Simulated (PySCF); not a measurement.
Identify the unknown among the candidates.

All candidates are C3H8OSSi.

| technique | computed result |
| --- | --- |
| Rotational structure | rotational constants A, B, C: 3.319, 1.684, 1.198 GHz [GFN2-xTB] |
| 1H NMR | chemical shifts (computed TMS as zero) by class: 6.50 (1 H), 6.36 (1 H), 6.22 (1 H), 5.33 (1 H), 2.21 (3 H), 1.35 (1 H) ppm [GIAO PBE0/pcSseg-1] |
| UV, first state | lowest singlet excitation: 5.60 eV (221 nm, f = 0.010) [TDDFT wB97X-D/def2-SVPD] |
| UV, strongest line | among the 8 lowest singlet transitions: S6 at 7.05 eV (176 nm, f = 0.136) [TDDFT wB97X-D/def2-SVPD] |
| 13C NMR | chemical shifts (computed TMS as zero) by class: 145.9 (1 C), 140.4 (1 C), 11.3 (1 C) ppm [GIAO PBE0/pcSseg-1] |
| Polarisability | 86.0 au [wB97X-D/def2-SVPD] |

Electronic properties: PySCF, gas phase, density fitting. Levels stand in brackets. One conformer (not necessarily the lowest) at the GFN2-xTB geometry, without solvent, vibrations or thermal averaging. Each NMR value is the plain mean over a class of atoms that symmetry, rotation or inversion makes alike.

Question: Which candidate is it?
A. `C=C(C)S[SiH2]O`
B. `C=C[Si@@H](O)SC`
C. `[SiH3]O[C@@H]1CCS1`
D. `C=C[Si@H](S)OC`
E. `C[SiH2]OC(C)=S`

Answer: B. It is `C=C[Si@@H](O)SC`. Numbering: `[CH2:1]=[CH:2][Si@@H:3]([OH:4])[S:5][CH3:6]`. Its formula, C3H8OSSi, gives 1 degree of unsaturation: 0 rings and 1 π bond in the structure found. 3 carbons fall into 3 classes; from least to most shielded: terminal =CH2 carbon [C1] (145.9 ppm), alkene CH carbon [C2] (140.4 ppm), S-methyl carbon [C6] (11.3 ppm). Hydrogen classes from least to most shielded: 1 H on a terminal =CH2 carbon, C1 (6.50 ppm), 1 H on an alkene CH carbon, C2 (6.36 ppm), 1 H on a terminal =CH2 carbon, C1 (6.22 ppm), 1 H on an oxygen-bound silicon, Si3 (5.33 ppm), 3 H on an S-methyl carbon, C6 (2.21 ppm), 1 H on a silanol oxygen, O4 (1.35 ppm). The optimised geometry has point group C1 and is an asymmetric top.

The others, at the same levels:
- `C[SiH2]OC(C)=S` fails: its computed 13C shifts are 234.1 (1 C), 37.8 (1 C), -4.0 (1 C) ppm, 1H shifts are 5.14 (2 H), 2.81 (3 H), 0.57 (3 H) ppm and rotational constant A is 3.614 GHz (against 3.319 GHz).
- `[SiH3]O[C@@H]1CCS1` fails: its computed 13C shifts are 78.4 (1 C), 40.3 (1 C), 20.4 (1 C) ppm, 1H shifts are 5.80 (1 H), 4.77 (3 H), 3.10 (1 H), 3.07 (1 H), 3.01 (1 H), 2.86 (1 H) ppm and rotational constant A is 5.277 GHz (against 3.319 GHz).
- `C=C(C)S[SiH2]O` fails: its computed 13C shifts are 147.9 (1 C), 127.3 (1 C), 29.1 (1 C) ppm, 1H shifts are 5.69 (1 H), 5.68 (1 H), 5.31 (2 H), 2.27 (3 H), 1.47 (1 H) ppm and smallest rotational constant is 1.458 GHz (against 1.198 GHz).
- `C=C[Si@H](S)OC` fails: its computed 13C shifts are 145.9 (1 C), 145.6 (1 C), 52.0 (1 C) ppm, 1H shifts are 6.55 (1 H), 6.54 (1 H), 6.14 (1 H), 5.45 (1 H), 3.86 (3 H), 0.52 (1 H) ppm and rotational constant A is 2.723 GHz (against 3.319 GHz).

Each candidate is one conformer, not necessarily the lowest. Dipoles, sizes and rotational constants follow the conformer. The torsions of the flexible species, by atom-mapped SMILES:
- `[CH2:1]=[CH:2][Si@@H:3]([OH:4])[S:5][CH3:6]`: C1–C2–Si3–O4 -135°, C2–Si3–S5–C6 -175°, H–O4–Si3–C2 54°
- `[CH3:1][SiH2:2][O:3][C:4]([CH3:5])=[S:6]`: C1–Si2–O3–C4 67°, Si2–O3–C4–C5 180°
- `[SiH3:1][O:2][C@@H:3]1[CH2:4][CH2:5][S:6]1`: Si1–O2–C3–C4 165°
- `[CH2:1]=[C:2]([CH3:3])[S:4][SiH2:5][OH:6]`: C1–C2–S4–Si5 -117°, C2–S4–Si5–O6 36°, H–O6–Si5–S4 46°
- `[CH2:1]=[CH:2][Si@H:3]([SH:4])[O:5][CH3:6]`: C1–C2–Si3–S4 -67°, C2–Si3–O5–C6 170°, H–S4–Si3–C2 -46°

Run times: 10 timed runs behind this (inputs of 14 atoms) took 18 to 77 s of wall time each (median 38 s), on one thread of various Arm Neoverse and Intel Xeon processors. For example: PBE0/pcSseg-1 NMR shielding (5 runs), 18 to 62 s each; TDDFT wB97X-D/def2-SVPD (2 runs), 41 to 60 s each. This isn't a like-for-like benchmark. The hosts were shared, so the times are rough.
